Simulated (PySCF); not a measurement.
## Telling isomers of C8H12P2 apart by NMR

How the numbers were obtained: PBE0/pcSseg-1 with gauge-including orbitals, coordinates at the GFN2-xTB level, in PySCF 2.14.0 with density-fitted response routines (in vacuum, one conformer, rapidly exchanging positions averaged, non-relativistic Hamiltonian).

Shifts are taken against calculated references (same method and geometry level): TMS for 1H and 13C. Splittings of carbon signals by F and P are missing where no couplings were computed. Where no couplings were computed, multiplicities follow the n + 1 count of equivalent neighbours, and m marks all less simple cases (inequivalent or close neighbours, rings, F or P nearby). Shifts are as computed. Against solution values, carbons near 30 ppm lie about +3 ppm off and those near 130 ppm about +5 ppm. Of 1211 compounds with measured shifts, 218 miss one by over three times the rms of a fit or turn the order of signals round; such compounds aren't used in these exercises.

(1) Tabulate the signals of `Cc1cpcpc1C(C)C`, `Cc1ccpc(C(C)C)p1` and their relative energies.

(2) What is the quickest way to tell Cc1cpcpc1C(C)C from Cc1ccpc(C(C)C)p1?

Answers

(1) 
```tsv
SMILES	carbon types	δC	δH	E rel. (kcal/mol)
Cc1cpcpc1C(C)C	2×C 3×CH 3×CH3	192.9, 192.1, 165.5, 144.1, 38.0, 30.2, 29.7	10.78 (m, 1H), 9.17 (m, 1H), 3.37 (m, 1H), 2.77 (s, 3H), 1.60 (d, 6H)	2.0
Cc1ccpc(C(C)C)p1	2×C 3×CH 3×CH3	238.0, 178.7, 162.5, 138.9, 46.5, 33.9, 28.9	9.38 (m, 1H), 8.34 (m, 1H), 3.54 (m, 1H), 2.99 (m, 3H), 1.68 (d, 6H)	0.0
```

Energies are electronic energies at PBE0/pcSseg-1 on these geometries, without zero-point or thermal terms, each for the one conformer computed, which needn't be the lowest.

(2) Both give the same number of carbon signals, with the same numbers of each carbon type, so the positions decide. The first has a substituted aromatic carbon (C) at 144.1 ppm, the second a substituted aromatic carbon (C) at 238.0 ppm. Their most deshielded carbons lie at 192.9 and 238.0 ppm. In the proton spectra the most deshielded non-exchanging signals are 10.78 (m, 1H) and 9.38 (m, 1H).

Run times: of two timed runs behind this (PBE0/pcSseg-1 NMR shielding; inputs of 22 atoms), the shorter took 64 s of wall time and the longer 2.4 min, on one thread of Arm Neoverse V2 (where recorded). Some hosts were shared, so the times are rough.
